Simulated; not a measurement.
Total energies of InEt2(nPr) (C₇H₁₇In) from the program at PBE0-D4/def2-TZVP, gas phase (1 Eh = 27.2114 eV = 2625.5 kJ/mol). The reference geometry is relaxed at PBE-D4/def2-SVP.

```xyz
25

In    0.586   -0.238   -0.284
C     0.445   -2.447   -0.130
C     1.712   -3.078    0.463
H     0.247   -2.847   -1.147
H    -0.443   -2.691    0.491
H     1.633   -4.186    0.534
H     2.615   -2.865   -0.148
H     1.924   -2.711    1.490
C     1.392    0.684   -2.131
C     0.356    0.738   -3.262
H     2.280    0.094   -2.443
H     1.755    1.703   -1.879
H     0.772    1.188   -4.192
H    -0.017   -0.271   -3.540
H    -0.533    1.346   -2.990
C    -0.152    1.029    1.377
C    -1.680    1.191    1.366
C    -2.208    2.064    2.513
H     0.344    2.021    1.308
H     0.178    0.570    2.335
H    -2.171    0.192    1.420
H    -2.013    1.632    0.399
H    -1.774    3.085    2.466
H    -3.313    2.165    2.484
H    -1.933    1.634    3.499
```

```csv
state,geometry,energy (Eh)
charge 0 singlet,reference,-466.84912
charge 1 doublet,reference,-466.55500
charge 1 doublet,relaxed at PBE-D4/def2-SVP,-466.58398
free In atom (doublet),–,-190.11398
free C atom (triplet),–,-37.80537
free H atom (doublet),–,-0.50104
```

In the def2 sets In takes a core potential; there is no spin–orbit coupling.

**Question.** Work out the vertical ionisation energy to the doublet.

**Answer.** E(charge 1 doublet) − E(charge 0 singlet) = -466.55500 − (-466.84912) = 0.29412 Eh = 8.00 eV. For comparison, −ε of the highest occupied level is 6.38 eV at this level, 1.62 eV less.

**Question.** How much does the charge 1 doublet relax, and what is the adiabatic ionisation energy?

**Answer.** Relaxation: -466.55500 − (-466.58398) = 0.02898 Eh = 0.79 eV. Adiabatic ionisation energy: 0.26514 Eh = 7.21 eV, without zero-point energy. 

**Question.** What is the binding energy per atom against free atoms?

**Answer.** Atoms: 1 × (-190.11398) + 7 × (-37.80537) + 17 × (-0.50104) = -463.26925 Eh. Binding: -463.26925 − (-466.84912) = 3.57987 Eh = 97.41 eV, or 3.90 eV for each of 25 atoms (no zero-point energy, no counterpoise term).

Cost: 3 timed runs behind this (PBE0-D4/def2-TZVP single point; inputs of 25 atoms) took 9 s to 1.9 min of wall time each, on 4 threads of Arm Neoverse V2. Launch command: `dft run in.yaml --threads 4 --pin off --events-out ev --progress --plain --max-ram 6963MiB`. The hosts were shared with other jobs. The program was a development build.
